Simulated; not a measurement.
A set of 12 reactions (substitution), with CCSD(T)/CBS values in kJ/mol:

```
                                                                                   reaction     ΔE
               `CO[SiH](Br)O[SiH3]` + `O[SiH2][TeH]` → `C[Te][SiH2]O` + `O[SiH](Br)O[SiH3]`  -57.7
                           `C[CH2][Ge][Cl]` + `[OH][GeH3]` → `C[O][GeH3]` + `[CH3][Ge][Cl]`   45.8
                                                  `COC1(F)CO1` + HCl → `FC1(Cl)CO1` + CH₃OH   39.7
                                     `C#[C][GeH2][NH2]` + H₂Se → `C#C[SeH]` + `[NH2][GeH3]`   69.0
                                                      `CCNC` + `CC(F)S` → `CSC(C)F` + `CNC`   11.6
                                                   `OC1=C(F)C1` + HBr → `FC1=C(Br)C1` + H₂O  -25.4
                                            `O=CC(O)S` + `[SiH3]S` → `OC(S)S[SiH3]` + `C=O`   51.4
    `CC(C)(C)[O][Ge][F]` + `CN[SiH]([SiH3])Cl` → `CN(C)[SiH]([SiH3])Cl` + `CC(C)[O][Ge][F]`   43.2
                                       `F[SiH](Cl)C[SiH3]` + NH₃ → `NC[SiH3]` + `F[SiH2]Cl`  117.4
                                                         `CBC(C)Cl` + NH₃ → `CBC(C)N` + HCl   30.6
                                       `C=CCC=O` + `[NH2][InH2]` → `C=C[NH][InH2]` + `CC=O`   -0.2
`CC[NH][SnH3]` + `[CH3][Sn]([OH])([Cl])[Cl]` → `CC[O][Sn]([CH3])([Cl])[Cl]` + `[NH2][SnH3]`    7.5
```

Gas-phase electronic energies from the program, PBE0-D4/def2-TZVP geometries. CBS: MP2 limit from def2 TZ/QZ plus the TZ coupled-cluster correction, frozen cores. This one scheme is used for every species. Functionals use def2-TZVPP. Elements past krypton have def2 core potentials. For Br, Ge, In, Se, Sn, Te outer-core shells are correlated without core-valence functions, which leaves a few kJ/mol of doubt a bond. Scalar relativity is left out up to krypton. Each species was taken in one conformer, which may not be the lowest. Close contacts that the SMILES don't draw, and that count in the energies: Cl···B 2.30 Å in `CBC(C)Cl`.

Problem. Give the mean, mean absolute and largest difference (level minus CCSD(T)/CBS, kJ/mol) for: PBE-D4, PBE0-D4, ωB97X-V, ωB97M-V, B2PLYP, PBE, r2SCAN, HF/def2-TZVPP, CCSD/def2-TZVPP, CCSD(T)/def2-TZVPP, HF/def2-QZVPP, SCS-MP2/def2-QZVPP, MP2/CBS(def2), CCSD/CBS(def2). (An estimate is asked.)

Solution. The calculation gave: 
| level | mean | mean absolute | largest |
| --- | --- | --- | --- |
| PBE-D4 | -2.3 | 6.7 | -13.7 |
| PBE0-D4 | -0.4 | 4.7 | 11.0 |
| ωB97X-V | -0.1 | 5.7 | 13.5 |
| ωB97M-V | 0.7 | 3.6 | 11.1 |
| B2PLYP | -0.8 | 4.2 | -7.3 |
| PBE | -2.0 | 7.9 | -14.5 |
| r2SCAN | 0.5 | 5.4 | 12.4 |
| HF/def2-TZVPP | 1.7 | 10.6 | 21.6 |
| CCSD/def2-TZVPP | 1.1 | 4.2 | 8.4 |
| CCSD(T)/def2-TZVPP | 0.7 | 2.8 | 5.9 |
| HF/def2-QZVPP | 1.5 | 10.6 | 21.6 |
| SCS-MP2/def2-QZVPP | -1.3 | 1.6 | -4.2 |
| MP2/CBS(def2) | -0.9 | 4.4 | -9.8 |
| CCSD/CBS(def2) | 0.4 | 1.7 | -4.7 |

The largest T1 diagnostic in the set is 0.016, for `[NH2][InH2]` (customary mark 0.02).

CCSD(T)/CBS is a level of theory with its own doubt, and the functionals carry their triple-zeta basis error, so these figures describe this set and don't rank the functionals.

Wall-clock times of runs on species here (2 to 16 atoms): PBE-D4/def2-TZVPP single point (46 runs), 0.25 to 8 s each on 2 to 8 threads, plus one NVIDIA H100 GPU for 4 of the runs; B97M-V/def2-TZVPP single point (35 runs), 0.55 to 23 s each on 2 to 8 threads, plus one NVIDIA H100 GPU for 2 of the runs; CCSD(T)/def2-QZVPP single point (9 runs), 0.95 to 87 s each on 2 to 4 threads, plus one NVIDIA H100 GPU for one of the runs; wB97M-V/def2-TZVPP single point (46 runs), 0.55 to 25 s each on 2 to 8 threads, plus one NVIDIA H100 GPU for 4 of the runs; PBE0-D4/def2-TZVP relaxation (46 runs), 0.65 s to 4.5 min each on 2 to 8 threads, plus one NVIDIA H100 GPU for 4 of the runs; PBE0-D4/def2-TZVP vibrational analysis (35 runs), 0.8 s to 9.1 min each on 2 to 8 threads, plus one NVIDIA H100 GPU for 2 of the runs. They ran on various AMD EPYC, Arm Neoverse and Intel Xeon processors (where recorded). Some hosts and some GPUs were shared, and the program was a development build.
